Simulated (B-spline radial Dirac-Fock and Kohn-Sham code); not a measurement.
## Binding energies of Bh⁶³⁺

System: bohrium as Bh⁶³⁺ in the configuration [Kr] 4d8 (predicted ground configuration); nuclear rms radius 5.9733 fm (A = 270).

Method: multi-electron Dirac-Fock with separately optimised hole states, Breit and Lamb-shift corrections added in first order. Computed with a radial finite-basis atomic code. Correlation energy is missing from these numbers. Energies are counted from the vacuum level. Subshells whose hole state is unreliable or did not converge are left out.

All terms are in eV, carry their sign (relaxation lowers the binding energy) and add up to the binding energy; ⟨r⟩ is the mean radius of the orbital in the initial state.

```tsv
subshell	−ε (Koopmans)	relaxation	Gaunt	retardation	self-energy	vacuum polarisation	binding energy	⟨r⟩ (bohr)
1s	173885.8	-83.16	-920.10	89.75	-655.27	210.17	172527.2	0.011
2s	37687.4	-34.63	-125.86	10.78	-120.74	38.62	37455.5	0.044
2p1/2	36659.2	-41.75	-206.29	16.39	-22.17	8.09	36413.5	0.035
2p3/2	28258.0	-31.91	-118.64	30.71	-11.14	-1.00	28126.0	0.047
3s	12646.4	-10.15	-28.89	2.76	-28.72	9.46	12590.8	0.115
3p1/2	12176.3	-11.65	-45.07	2.88	-6.14	2.23	12118.5	0.107
3p3/2	10106.2	-8.54	-25.98	6.92	-3.39	-0.31	10074.9	0.128
4s	5754.5	-1.79	-9.58	1.05	-9.28	3.07	5738.0	0.235
4p1/2	5532.0	-2.01	-14.39	1.04	-1.95	0.74	5515.4	0.229
4p3/2	4851.3	-1.44	-8.25	2.40	-1.14	-0.11	4842.8	0.261
4d	4449.3	-1.58	-5.07	0.83	0.24	-0.11	4443.6	0.257
```

For the deepest level, K (1s), the Breit terms make up -0.481 % of the binding energy, QED -0.258 % and orbital relaxation -0.048 %.

Spin-orbit splittings: 2p 8287.5 eV, 3p 2043.7 eV, 4p 672.6 eV.

Going to the tabulated ground configuration of the next ion removes an electron from N4,5 (4d), computed at 4443.6 eV. NIST lists 4390 ± 19 eV as the ionisation energy of this species (theoretical), -53.61 eV from the computed value. Where a p, d or f shell is open in either ion the computed value averages over both j values and all terms, while the table refers to the lowest levels; that difference holds spin-orbit splitting (largest in heavy or highly charged ions), term energies where several electrons share open shells, and correlation, and it can reach 10 % or more.
